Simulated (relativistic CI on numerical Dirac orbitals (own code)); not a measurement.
**Radial parameters of Ts CIV**

Method of calculation: Dirac-Coulomb-Breit CI, separate exchange-only KLI orbitals for each configuration, model QED, unscaled Slater integrals (own radial code, finite nucleus).

Slater integrals F^k, G^k are unscaled and averaged over j, outside the closed core [Ne]; ζ comes from projecting the Hamiltonian with its Breit term on Σ l·s of the shell.

- 3s2.3p2: F^2(3p,3p) = 925240, ζ(3p) = 2.0987e+07 cm⁻¹; <r>(3p) = 0.09944, <r^2>(3p) = 0.01171 (bohr units).
- 3s2.3p.3d: ζ(3p) = 2.0993e+07, F^2(3p,3d) = 958700, G^1(3p,3d) = 1.014e+06, G^3(3p,3d) = 672980, ζ(3d) = 2.1388e+06 cm⁻¹; <r>(3p) = 0.09944, <r^2>(3p) = 0.01171, <r>(3d) = 0.09299, <r^2>(3d) = 0.009998 (bohr units).
- 3s.3p3: F^2(3p,3p) = 925210, G^1(3s,3p) = 1.2134e+06, ζ(3p) = 2.0995e+07 cm⁻¹; <r>(3s) = 0.09335, <r^2>(3s) = 0.01014, <r>(3p) = 0.09944, <r^2>(3p) = 0.01171 (bohr units).

Averages of the first 10 configurations, taken without configuration mixing, which lowers the lowest level and can move excited configurations by several eV; other configurations of the list can lie among them:

```tsv
Configuration	Parity	States	Average energy above the lowest level (eV)
3s2.3p2	even	15	5186.7
3s2.3p.3d	odd	60	7297.4
3s.3p3	odd	40	8124.9
3s2.3d2	even	45	9424.2
3p4	even	15	11107.2
3s.3p2.3d	even	300	10217.0
3p2.3d2	even	675	15270.6
3s.3p.3d2	odd	540	12325.3
3p3.3d	odd	200	13180.9
3s2.3d.4s	even	20	14993.2
```

Run time: the calculation behind this took 0.52 s of wall time on one thread (processor not recorded).
